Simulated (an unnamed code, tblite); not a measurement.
Cost and result up the ladder for Ti(OiPr)Cl3 (C₃H₇Cl₃OTi) (15 atoms). Charge 0, multiplicity 1. Geometry: r2SCAN-D4/def2-SVP.

Cartesian coordinates in Å:
```
Ti 1.497 0.113 1.755
O 0.958 0.048 0.117
C -0.024 -0.118 -0.908
C -0.732 1.210 -1.111
C -0.951 -1.256 -0.517
H 0.543 -0.388 -1.818
H -1.252 1.506 -0.187
H -1.473 1.123 -1.921
H -0.013 1.998 -1.378
H -0.379 -2.176 -0.326
H -1.509 -0.992 0.396
H -1.673 -1.453 -1.324
Cl 1.828 -1.947 2.435
Cl -0.146 1.012 2.901
Cl 3.325 1.320 1.885
```

The unnamed code on 4 threads of Arm Neoverse V1 on a shared host; xTB runs through tblite. Times are rough, summed over both states, and most runs start from the orbitals of an earlier one. PBE0-D4/def2-TZVP serves as the yardstick here, not as an exact answer. The other state is a triplet.

The xTB rows come from tblite. HOMO above LUMO, or a gap near zero within one spin, warns that the state may not be the lowest or that an electron is smeared out.

xTB has no spin-polarisation term.

| level | functions | wall time | vertical triplet (eV) | difference from PBE0-D4/def2-TZVP (eV) | remarks |
| --- | --- | --- | --- | --- | --- |
| GFN2-xTB | 59 | – | 3.47 | -0.52 | – |
| GFN1-xTB | 66 | – | 3.32 | -0.67 | – |
| PBE-D4/def2-TZVP | 322 | 48 s | 4.03 | 0.04 | gap within one spin near zero (triplet) |
| PBE0-D4/def2-TZVP | 322 | 92 s | 3.99 | 0.00 | – |
| r2SCAN-D4/def2-TZVP (with forces) | 322 | 1.9 min | 4.06 | 0.07 | gap within one spin near zero (triplet) |
